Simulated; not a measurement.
Problem. Charge is removed step by step from the 7s1/2 level of the neptunium ion Np+, starting from [Rn] 5f4 6d1 7s1. Method: Dirac Kohn-Sham, PBE, spin-unpolarised, spherical densities, finite nucleus; open shells are shared between the two j in proportion to 2j + 1; Fermi nuclear charge, rms radius 5.7436 fm; computed with a radial shooting solver on a logarithmic mesh with Libxc functionals. At the starting occupation the eigenvalue is -9.435 eV. Estimate the energy to remove one whole electron from this level, the eigenvalue at the end, and how far E(n) bends from a straight line.

Solution. Delta-SCF 12.240 eV; final eigenvalue -15.136 eV; the deviation from the straight line is -0.713 eV at 0.5 electron removed, the largest on the grid computed. Slater's transition state (half an electron removed) gives 12.217 eV. Integrating minus the eigenvalue over the occupation (Janak's theorem) gives 12.240 eV. The mean slope of the eigenvalue, de/dn, is 5.70 eV per electron.

Run times: 9 timed runs behind this took 0.16 to 0.17 s of wall time each (median 0.17 s), on one thread (processor not recorded).
